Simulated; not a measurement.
Results of a calculation; reference values are marked as such.
Question: Coulomb parameter of the 5d shell of the gold ion Au+ in the model configuration [Xe] 4f14 5d9 6s1, as a second difference U = [E(n + 0.5) + E(n - 0.5) - 2 E(n)] / (0.5)^2 with all orbitals relaxed. "Bare": the charge of the atom changes with n. "Screened": the 6s shell takes up the change at fixed total charge, which measures U(5d,5d) + U(6s,6s) - 2 U(5d,6s). Level of theory: scalar-relativistic Kohn-Sham, r2SCAN, spin-unpolarised, spherical densities, finite nucleus; meta-GGA in the generalised Kohn-Sham scheme; Fermi nuclear charge, rms radius 5.4371 fm (a radial shooting solver on a logarithmic mesh with Libxc functionals). Estimate both.

Answer: U(bare) = 11.703 eV, U(screened by 6s) = 1.080 eV, against the Slater integral F0(5d,5d) = 16.225 eV with frozen orbitals.

Time and hardware: 5 timed runs behind this took 0.15 to 0.16 s of wall time each (median 0.15 s), on one thread (processor not recorded).
